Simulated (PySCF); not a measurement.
Telling isomers of C4H6F3P apart by NMR

Computed data (PySCF 2.14): GIAO PBE0/pcSseg-1 shieldings, GFN2-xTB geometry. One averaged value for each set of equivalent atoms, non-relativistic, single conformer, gas phase.

Shifts are taken against calculated references (same method and geometry level): TMS for 1H and 13C. Splittings of carbon signals by F and P are missing where no couplings were computed. Where no couplings were computed, multiplicities follow the n + 1 count of equivalent neighbours, and m marks all less simple cases (inequivalent or close neighbours, rings, F or P nearby). Shifts are as computed. Against solution values, carbons near 30 ppm lie about +3 ppm off and those near 130 ppm about +5 ppm. Of 1211 compounds with measured shifts, 218 miss one by over three times the rms of a fit or turn the order of signals round; such compounds aren't used in these exercises.

(1) Tabulate the signals of `CP(C)C(F)=C(F)F`, `CC(C)=PC(F)(F)F`, `FC(F)(F)P1CCC1`, `C/C=P/CC(F)(F)F` and their relative energies.

(2) What is the quickest way to tell CC(C)=PC(F)(F)F from FC(F)(F)P1CCC1?

(3) What is the quickest way to tell CP(C)C(F)=C(F)F from FC(F)(F)P1CCC1?

(4) What is the quickest way to tell CC(C)=PC(F)(F)F from C/C=P/CC(F)(F)F?

Answers

(1) 
```json
{"SMILES": "CP(C)C(F)=C(F)F", "carbon types": "2×C 2×CH3", "δC": "169.3, 138.7, 13.2", "δH": "1.31 (m, 6H)", "E rel. (kcal/mol)": "19.3"}
{"SMILES": "CC(C)=PC(F)(F)F", "carbon types": "2×C 2×CH3", "δC": "231.2, 140.3, 34.0, 29.9", "δH": "2.91 (m, 3H), 2.60 (m, 3H)", "E rel. (kcal/mol)": "6.2"}
{"SMILES": "FC(F)(F)P1CCC1", "carbon types": "1×C 3×CH2", "δC": "145.5, 28.5, 18.8", "δH": "3.11 (m, 2H), 2.29 (m, 4H)", "E rel. (kcal/mol)": "1.9"}
{"SMILES": "C/C=P/CC(F)(F)F", "carbon types": "1×C 1×CH 1×CH2 1×CH3", "δC": "217.3, 135.0, 41.0, 26.5", "δH": "9.48 (m, 1H), 2.80 (m, 2H), 2.54 (m, 3H)", "E rel. (kcal/mol)": "0.0"}
```

Energies are electronic energies at PBE0/pcSseg-1 on these geometries, without zero-point or thermal terms, each for the one conformer computed, which needn't be the lowest.

(2) Count the carbon signals: 4 against 3. The first has a carbon double-bonded to a heavier main-group atom (C) at 231.2 ppm, the second an sp3 CH2 in a ring at 28.5 ppm. Their most deshielded carbons lie at 231.2 and 145.5 ppm.

(3) Both give the same number of carbon signals, but DEPT or the intensities differ. The first has a methyl carbon bonded to P (CH3) at 13.2 ppm, the second an sp3 CH2 in a ring at 28.5 ppm. Their most deshielded carbons lie at 169.3 and 145.5 ppm. In the proton spectra the most deshielded non-exchanging signals are 1.31 (m, 6H) and 3.11 (m, 2H).

(4) Both give the same number of carbon signals, but DEPT or the intensities differ. The first has a carbon double-bonded to a heavier main-group atom (C) at 231.2 ppm, the second a carbon double-bonded to a heavier main-group atom (CH) at 217.3 ppm. In the proton spectra the most deshielded non-exchanging signals are 2.91 (m, 3H) and 9.48 (m, 1H).

Timing: 4 timed runs behind this (PBE0/pcSseg-1 NMR shielding; inputs of 14 atoms) took 22 to 25 s of wall time each, on one thread of Arm Neoverse V1 or Arm Neoverse V2 (where recorded). Some hosts were shared with other jobs, which can slow a run.
